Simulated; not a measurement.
All-electron atom: Ba3+ in [Kr] 4d10 5s2 5p5. Calculated with a radial shooting solver on a logarithmic mesh with Libxc functionals: Dirac Kohn-Sham, exchange-only LDA, spin-unpolarised, spherical densities, point nucleus; open shells fill j = l - 1/2 first.

Normalised radial functions P(r) = r R(r) (large component), r in bohr:

```
   r/bohr * 5s1/2, o 5d3/2 (the largest magnitude, 0.939, reaches the edge; | marks zero, & curves that meet)
  0.00248                             o *
 0.003308                             o *
 0.004412                             o  *
 0.005884                             o  *
 0.007848                             o   *
  0.01055                             o   *
  0.01407                             o   *
  0.01877                             o  *
  0.02503                             o *
  0.03339                            *|o
  0.04489                         *   |o
  0.05987                       *     | o
  0.07986                       *     |  o
   0.1065                          *  |    o
   0.1421                             |  *  o
    0.191                             |     o  *
   0.2547                             |  o    *
   0.3398                           o*|
   0.4532                 *    o      |
   0.6044                *  o         |
   0.8061                       o     |*
    1.084                             |   o              *
    1.446                             |             o            *
    1.928                             |                   o*
    2.572                             |          *       o
     3.43                             |  *         o
    4.611                             *     o
     6.15                             * o
    8.203                             &
```

5s1/2: eigenvalue -56.384 eV, 4 radial nodes at r = 0.0316, 0.125, 0.332, 0.798 bohr, <r> = 1.60 bohr, 90 % of the charge inside 2.30 bohr. 5d3/2 (empty): eigenvalue -21.350 eV, 2 radial nodes at r = 0.312, 0.981 bohr, <r> = 2.51 bohr, 90 % of the charge inside 3.71 bohr.

The calculation behind this took 0.21 s (wall time) on one thread (processor not recorded).
